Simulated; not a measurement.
Initial-state core-level shifts of the californium ion Cf3+ when its valence configuration changes from [Rn] 5f9. All-electron calculation, Dirac Kohn-Sham, PBE, spin-unpolarised, spherical densities, point nucleus; open shells fill j = l - 1/2 first. Program: a radial shooting solver on a logarithmic mesh with Libxc functionals. Shifts are changes of the shell-averaged eigenvalues in eV (positive: less bound).

| valence | 2p | 4s | 4f | 5s |
|---|---|---|---|---|
| 5f8.5 6d0.5 | -2.712 | -2.907 | -2.920 | -2.854 |
| 5f8 6d1 | -5.506 | -5.905 | -5.932 | -5.784 |
| 5f8 7s1 | -7.763 | -8.099 | -8.123 | -7.964 |
| 5f6 6d2 7s1 | -19.874 | -21.106 | -21.184 | -20.508 |
| 5f5.5 6d2 7s1 7p0.5 | -24.958 | -26.374 | -26.463 | -25.569 |
| 5f8 7p1 | -8.709 | -9.051 | -9.074 | -8.913 |
| 5f6 7s1 7p2 | -26.843 | -27.925 | -27.993 | -27.232 |
| 5f7 7s2 | -16.141 | -16.833 | -16.880 | -16.475 |
| 5f7 6d1 7s1 | -13.688 | -14.457 | -14.508 | -14.126 |

Time and hardware: 10 timed runs behind this took 0.24 to 0.27 s of wall time each (median 0.26 s), on one thread (processor not recorded).
